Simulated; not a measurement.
`C[O][AlH][Cl]`. Total charge 0; spin multiplicity 1.

Cartesian coordinates in Å:
```
C 0.224 -1.237 0.298
O 0.577 0.117 0.340
Al -0.056 1.554 -0.235
Cl -1.844 1.509 -1.329
H 0.091 -1.618 1.315
H -0.704 -1.408 -0.259
H 1.022 -1.815 -0.179
H 0.689 2.898 0.049
```

List the harmonic frequencies (cm⁻¹, unscaled) at PBE0-D4/def2-TZVP. (Estimate.)

The program gave: 86, 91, 156, 269, 469, 509, 635, 755, 1182, 1191, 1232, 1485, 1496, 1500, 2012, 3017, 3084, 3092.

Is this a minimum?

Yes, all 18 modes are real.

Give the ideal-gas thermochemistry at 298.15 K and 1 bar (rigid rotor, harmonic oscillator; point group Cs, symmetry number 1).

Zero-point energy 133.2 kJ/mol; H(298) − E = 151.9 kJ/mol; entropy 333.5 J/(mol·K), of which translation 165.6, rotation 110.4, vibration 57.5; G(298) − E = 52.5 kJ/mol. Modes under 100 cm⁻¹ are hindered rotations or soft bends, so the harmonic entropy is rough.

And at 400, 500, 600, 800 and 1000 K?


```json
{"T (K)": "400", "H − E (kJ/mol)": "161.3", "S (J/mol/K)": "360.6", "G − E (kJ/mol)": "17.1"}
{"T (K)": "500", "H − E (kJ/mol)": "171.8", "S (J/mol/K)": "383.8", "G − E (kJ/mol)": "-20.1"}
{"T (K)": "600", "H − E (kJ/mol)": "183.2", "S (J/mol/K)": "404.7", "G − E (kJ/mol)": "-59.6"}
{"T (K)": "800", "H − E (kJ/mol)": "208.6", "S (J/mol/K)": "441.1", "G − E (kJ/mol)": "-144.3"}
{"T (K)": "1000", "H − E (kJ/mol)": "236.5", "S (J/mol/K)": "472.2", "G − E (kJ/mol)": "-235.7"}
```

Wall times of runs on this molecule (8 atoms): PBE0-D4/def2-TZVP relaxation, 20 s; PBE0-D4/def2-TZVP vibrational analysis, 91 s. They ran on 2 threads (processor not recorded). The program was a development build.
